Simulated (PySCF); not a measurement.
Geometry (Å), atoms numbered from 1 in this order:
```xyz
36

Al    1.225   -0.061    1.016
C     0.988   -0.166    2.968
H    -0.075   -0.128    3.258
H     1.501    0.660    3.490
H     1.406   -1.101    3.382
C     3.031    0.012    0.237
H     3.004    0.101   -0.863
H     3.621   -0.890    0.476
H     3.609    0.871    0.620
N    -0.100    1.034    0.095
C    -0.468    2.398   -0.195
C     0.337    2.942   -1.375
C    -0.266    3.245    1.054
C    -0.675   -0.055   -0.408
C    -1.883    0.006   -1.295
N    -0.047   -1.152    0.007
C    -0.356   -2.538   -0.272
C    -1.723   -2.972    0.255
C    -0.131   -2.923   -1.734
H    -1.541    2.444   -0.460
H     0.061    3.984   -1.602
H     1.414    2.909   -1.144
H     0.173    2.338   -2.280
H     0.795    3.238    1.354
H    -0.854    2.848    1.894
H    -0.560    4.291    0.878
H    -2.122   -0.964   -1.738
H    -1.726    0.733   -2.104
H    -2.752    0.346   -0.710
H     0.390   -3.106    0.311
H    -1.830   -2.688    1.312
H    -2.553   -2.515   -0.306
H    -1.837   -4.064    0.179
H    -0.217   -4.013   -1.865
H    -0.860   -2.451   -2.410
H     0.875   -2.616   -2.057
```

Equivalent nuclei averaged, in vacuum, one computed conformer, relativity neglected. Coordinates at the PBE0-D3(BJ)/def2-SVP level; GIAO B3LYP/pcSseg-1 (pcSseg-2 on Al) shieldings; PySCF 2.14.

Scale: TMS for ¹³C (σref 179.24), ¹H (σref 31.38); ²⁷Al (σref 571.15) against [Al(H2O)6]3+; ¹⁵N (σref 263.54) against NH3 (reference shieldings calculated alike).

```
                                          atoms  nucleus  count  δ (ppm)
                                            Al1     ²⁷Al      1    183.1
                                C12/C13/C18/C19      ¹³C      4     26.0
                                            C15      ¹³C      1     15.7
                                    H27/H28/H29       ¹H      3     2.00
                              H3/H4/H5/H7/H8/H9       ¹H      6    -0.72
                                        H20/H30       ¹H      2        ?
H21/H22/H23/H24/H25/H26/H31/H32/H33/H34/H35/H36       ¹H     12     1.15
                                            C14      ¹³C      1        ?
                                          C2/C6      ¹³C      2    -12.5
                                        C11/C17      ¹³C      2     48.6
                                        N10/N16      ¹⁵N      2        ?
```

Problem. Complete the table.

Solution. 
- C14: 176.0 ppm, carbon bonded to C, 2 N
- H20/H30: 3.16 ppm, hydrogen on a carbon bonded to 2 C, N
- N10/N16: 190.8 ppm, nitrogen bonded to 2 C, Al

Shifts are as computed, not scaled to solution data. Of 1313 compounds with measured shifts, 239 miss one by over three times the rms of a fit or turn the order of signals round; such compounds aren't used in these exercises. Experimental scales use liquid or dissolved standards, which lie at an offset from isolated NH3 (liquid NH3: subtract about 20 ppm). Unscaled 15N shifts of sp2 nitrogen come out 20 to 40 ppm too high even then.

Time and hardware: the B3LYP/pcSseg-1 Al:pcSseg-2 NMR shielding run behind this (36 atoms in its input) took 2.1 min (wall time) on 2 threads of Intel Xeon Platinum 8259CL, with a peak memory of 3.1 GiB. The host was shared with other jobs, which can slow a run.
